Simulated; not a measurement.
Reactions of BH$_{6}$NSn, SMILES `[BH2][SnH2][NH2]`.

Program: an electronic-structure code. Geometries: PBE0-D4/def2-TZVP. ΔE: electronic, gas phase. CCSD(T)/CBS adds triple-zeta CCSD(T) − MP2 to the extrapolated MP2 energy (def2 sets, frozen cores). This one scheme is used for every species. Double bonds are as drawn, so ΔE can hold a change between cis and trans. DFT in def2-TZVPP. def2 core potentials past Kr. For Br, Se, Sn outer-core shells are correlated without core-valence functions, which leaves a few kJ/mol of doubt a bond. Scalar relativity is left out up to krypton. Each species was taken in one conformer, which may not be the lowest. Close contacts that the SMILES don't draw, and that count in the energies: Cl···B 2.10 Å in `[BH2][SnH2][CH2]Cl`.

| reaction | PBE-D4 (kcal/mol) | MP2/CBS(def2) (kcal/mol) | r2SCAN-D4 (kcal/mol) |
| --- | --- | --- | --- |
| `[BH2][SnH2][NH2]` + `C#C` → `[BH2][SnH2][C]#C` + NH₃ | -6.8 | -7.8 | -7.0 |
| `[BH2][SnH2][NH2]` + `C=CBr` → `BC(=C)Br` + `[NH2][SnH3]` | -10.2 | -9.8 | -10.8 |
| `[BH2][SnH2][NH2]` + `CCl` → `[BH2][SnH2][CH2]Cl` + NH₃ | -4.0 | -2.1 | -1.0 |
| `[BH2][SnH2][NH2]` + `F[SiH2][SeH]` → `B[Se][SiH2]F` + `[NH2][SnH3]` | -24.1 | -24.1 | -24.3 |
| `[BH2][SnH2][NH2]` + NH₃ → `BN` + `[NH2][SnH3]` | -38.7 | -36.8 | -39.2 |
| `[BH2][SnH2][NH2]` + `C/N=C/[SeH]` → `BC/N=C/[SeH]` + `[NH2][SnH3]` | -3.7 | -2.6 | -4.2 |

**Question.** Give the CCSD(T)/CBS values in the same order. (Best estimate.)

**Answer.** The calculation gave: -7.3, -9.2, -0.1, -23.0, -36.5, -2.4 kcal/mol.

Largest T1 diagnostic: 0.014, for `[BH2][SnH2][C]#C`.

Wall-clock times of runs on species here (4 to 11 atoms): PBE-D4/def2-TZVPP single point (14 runs), 0.4 to 4.5 s each; r2SCAN-D4/def2-TZVPP single point (14 runs), 0.65 to 7.5 s each; PBE0-D4/def2-TZVP relaxation (14 runs), 2.4 to 48 s each; PBE0-D4/def2-TZVP vibrational analysis (11 runs), 6 s to 2.5 min each. They ran on 2 to 4 threads of various AMD EPYC, Arm Neoverse and Intel Xeon processors (where recorded). Some hosts were shared, and the program was a development build.
